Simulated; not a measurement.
Ti4C4. Total charge 0; singlet. Geometry PBE0-D4/def2-SVP; atoms count from 1.

```csv
atom,x (Å),y (Å),z (Å)
Ti1,2.1085,0.7181,0.7343
Ti2,0.2075,-1.0038,0.8559
Ti3,0.1624,-0.1273,-1.6657
Ti4,-1.5005,0.7897,0.4373
C5,-0.3966,-1.7708,-0.9392
C6,-1.3720,-0.8609,-0.5117
C7,0.4394,1.1124,-0.1834
C8,0.3514,1.1427,1.2725
```

The restricted singlet is unstable towards broken spin symmetry in Hartree–Fock (as tested in another run); at PBE0-D4/def2-TZVP this wasn't settled. At PBE0-D4/def2-TZVP a triplet of charge 0 lies 0.38 eV below the restricted singlet, each at its own geometry. The structure comes from a short search, and lower isomers may exist.

Question: Estimate the Mulliken populations from the PBE0/def2-TZVP orbitals of the program.

Answer: 
```json
{"atom": "Ti1", "charge (e)": "0.22", "d electrons": "2.59"}
{"atom": "Ti2", "charge (e)": "0.51", "d electrons": "2.64"}
{"atom": "Ti3", "charge (e)": "0.57", "d electrons": "2.67"}
{"atom": "Ti4", "charge (e)": "0.41", "d electrons": "2.71"}
{"atom": "C5", "charge (e)": "-0.48", "d electrons": "–"}
{"atom": "C6", "charge (e)": "-0.29", "d electrons": "–"}
{"atom": "C7", "charge (e)": "-0.46", "d electrons": "–"}
{"atom": "C8", "charge (e)": "-0.48", "d electrons": "–"}
```
Mulliken values and Mayer orders depend strongly on the basis.

Question: And the Mayer bond orders between bonded heavy atoms (over 0.3)?

Answer: Ti1–Ti2 1.15 (2.57 Å); Ti1–Ti3 0.46 (3.20 Å); Ti1–C7 0.86 (1.95 Å); Ti1–C8 1.22 (1.89 Å); Ti2–Ti3 0.62 (2.67 Å); Ti2–Ti4 1.01 (2.51 Å); Ti2–C5 0.89 (2.04 Å); Ti2–C6 0.47 (2.09 Å); Ti2–C8 0.41 (2.19 Å); Ti3–Ti4 0.60 (2.83 Å); Ti3–C5 1.27 (1.88 Å); Ti3–C6 0.66 (2.06 Å); Ti3–C7 0.84 (1.95 Å); Ti4–C6 1.17 (1.91 Å); Ti4–C7 0.62 (2.06 Å); Ti4–C8 0.77 (2.06 Å); C5–C6 1.08 (1.40 Å); C7–C8 0.76 (1.46 Å).
